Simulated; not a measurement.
Ra III, configuration [Xe] 4f14 5d8 6s2 6p6 5f2 (not the ground configuration). All-electron calculation, Dirac Kohn-Sham, exchange-only B88, spin-unpolarised, spherical densities, point nucleus; open shells fill j = l - 1/2 first. Program: a radial shooting solver on a logarithmic mesh with Libxc functionals.

Unscreened Slater integrals over Kohn-Sham orbitals (cm^-1). Large and small components are both included. Empty in this configuration: 7s1/2.

\begin{tabular}{lr}
integral & value \\ \hline
F0(5f5/2,5f5/2) & 109060 \\
F2(5f5/2,5f5/2) & 51799 \\
F4(5f5/2,5f5/2) & 32922 \\
F0(5f5/2,6p3/2) & 100160 \\
F2(5f5/2,6p3/2) & 47471 \\
G2(5f5/2,6p3/2) & 37061 \\
G4(5f5/2,6p3/2) & 26267 \\
F0(5f5/2,6p1/2) & 107410 \\
G2(5f5/2,6p1/2) & 43439 \\
F0(5f5/2,6s1/2) & 114400 \\
G3(5f5/2,6s1/2) & 39392 \\
F0(5f5/2,7s1/2) & 61489 \\
G3(5f5/2,7s1/2) & 7095.5 \\
F0(6p3/2,6p3/2) & 95773 \\
F2(6p3/2,6p3/2) & 52339 \\
F0(6p3/2,6p1/2) & 101020 \\
G2(6p3/2,6p1/2) & 52749 \\
F0(6p3/2,6s1/2) & 105660 \\
G1(6p3/2,6s1/2) & 63134 \\
F0(6p3/2,7s1/2) & 60721 \\
G1(6p3/2,7s1/2) & 7630.8 \\
F0(6p1/2,6p1/2) & 107650 \\
F0(6p1/2,6s1/2) & 113690 \\
G1(6p1/2,6s1/2) & 77553 \\
F0(6p1/2,7s1/2) & 61733 \\
G1(6p1/2,7s1/2) & 4962.9 \\
F0(6s1/2,6s1/2) & 121220 \\
F0(6s1/2,7s1/2) & 62640 \\
G0(6s1/2,7s1/2) & 2936.0 \\
F0(7s1/2,7s1/2) & 50521 \\
\end{tabular}

The calculation behind this took 0.28 s (wall time) on one thread (processor not recorded).
